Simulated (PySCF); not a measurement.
## C₆ coefficients of unlike pairs at PBE0

Calculated with PySCF 2.14 from the dipole response of each species, C₆(A,B) = (3/π) ∫ α_A(iu) α_B(iu) du, in atomic units, from isotropic polarisabilities. For ions this is the dispersion term alone; charge-induced terms of lower order in 1/R come first.

| species | configuration | basis | relativity | α (bohr³) | C₆ (like pair) |
| --- | --- | --- | --- | --- | --- |
| Zn²⁺ | [Ar] 3d10 (1S) | x2c-TZVPPall with one added diffuse shell each of s, p, d, f type (7s6p5d3f1g) | spin-free X2C | 2.760 | 7.418 |
| At²⁺ | [Xe] 4f14 5d10 6s2 6p3 (4S) | aug-cc-pVQZ-PP with ECP60MDF (7s7p5d3f2g) | core potential | 15.81 | 128.2 |
| Xe | [Xe] (1S) | def2-TZVPPD with the def2 core potential (28 electrons) (7s6p4d2f) | core potential | 27.89 | 296.3 |
| Te³⁺ | [Kr] 4d10 5s2 5p1 (2P) | aug-cc-pVTZ-PP with ECP28MDF (6s5p4d2f) | core potential | 10.57 | 51.79 |

(1) Estimate C₆ for Te³⁺ with At²⁺.

No spin-orbit coupling is included, so At²⁺, close to jj coupling, stand for model states.

The other pairs:

```tsv
pair	C₆
Te³⁺, Xe	123.4
Xe, Zn²⁺	42.20
Xe, At²⁺	192.9
Te³⁺, Zn²⁺	18.19
At²⁺, Zn²⁺	29.29
```

Answers

(1) The integral gives 81.30. The combination rule 2 C_A C_B / (C_A α_B/α_A + C_B α_A/α_B) gives 81.37 and the geometric mean 81.48.
